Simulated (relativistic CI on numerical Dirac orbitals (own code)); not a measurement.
# Radial parameters of Am39+

Computed by Dirac-Coulomb-Breit CI, separate exchange-only KLI orbitals for each configuration, model QED, unscaled Slater integrals (own radial code, finite nucleus).

Slater integrals F^k, G^k are unscaled and averaged over j, outside the closed core [Ar] 3d10; ζ comes from projecting the Hamiltonian with its Breit term on Σ l·s of the shell.

- 4s2.4p6.4d10.4f10: F^2(4f,4f) = 342990, F^4(4f,4f) = 223790, F^6(4f,4f) = 163720, ζ(4f) = 34734 cm⁻¹; <r>(4f) = 0.3064, <r^2>(4f) = 0.1075 (bohr units).
- 4s2.4p6.4d9.4f11: ζ(4d) = 178510, F^2(4f,4f) = 342510, F^4(4f,4f) = 223450, F^6(4f,4f) = 163470, F^2(4d,4f) = 309840, F^4(4d,4f) = 201290, G^1(4d,4f) = 323520, G^3(4d,4f) = 220860, G^5(4d,4f) = 161580, ζ(4f) = 34504 cm⁻¹; <r>(4d) = 0.3237, <r^2>(4d) = 0.1201, <r>(4f) = 0.3068, <r^2>(4f) = 0.1077 (bohr units).
- 4s2.4p6.4d10.4f9.5s: F^2(4f,4f) = 345480, F^4(4f,4f) = 225520, F^6(4f,4f) = 165020, ζ(4f) = 35300, G^3(4f,5s) = 47395 cm⁻¹; <r>(4f) = 0.3046, <r^2>(4f) = 0.1061, <r>(5s) = 0.546, <r^2>(5s) = 0.3327 (bohr units).

Averages of the first 10 configurations, taken without configuration mixing, which lowers the lowest level and can move excited configurations by several eV; other configurations of the list can lie among them:

| Configuration | Parity | States | Average energy above the lowest level (eV) |
| --- | --- | --- | --- |
| 4s2.4p6.4d10.4f10 | even | 1001 | 39.5 |
| 4s2.4p6.4d9.4f11 | odd | 3640 | 427.7 |
| 4s2.4p6.4d10.4f9.5s | odd | 4004 | 321.5 |
| 4s2.4p6.4d8.4f12 | even | 4095 | 819.0 |
| 4s2.4p6.4d10.4f8.5s2 | even | 3003 | 618.0 |
| 4s2.4p5.4d10.4f11 | even | 2184 | 840.5 |
| 4s.4p6.4d10.4f11 | odd | 728 | 1215.2 |
| 4s2.4p4.4d10.4f12 | even | 1365 | 1642.3 |
| 4s2.4p6.4d10.4f9.6s | odd | 4004 | 894.8 |
| 4p6.4d10.4f12 | even | 91 | 2394.6 |

The calculation behind this took 2.3 s of wall time on one thread (processor not recorded).
